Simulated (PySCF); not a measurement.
**How methods differ on the fine-structure interval of Cm⁵⁹⁺**

Cm⁵⁹⁺ [Kr] 4d1 [4d3/2^1, M_J = 3/2] → Cm⁵⁹⁺ [Kr] 4d1 [4d5/2^1, M_J = 5/2], as a difference of total energies. Calculation: PySCF 2.14, in an uncontracted even-tempered set (16 s from 10 bohr⁻², ratio 2.8; 14 p from 13 bohr⁻², ratio 2.8; 9 d from 13 bohr⁻², ratio 2.8; 3 f from 47 bohr⁻², ratio 3); the two-component X2C-1e Hamiltonian. Correlated levels: [Ar] 3d10 frozen; the 90 highest virtual spinors dropped. "Screened" scales the spin-orbit matrix elements by Boettger's factors to mimic the two-electron term; Breit and QED terms are absent.

```tsv
method	fine-structure interval (cm⁻¹)
GHF (screened spin-orbit)	629120
GMP2 (screened spin-orbit)	630560
GHF (bare spin-orbit)	703560
```
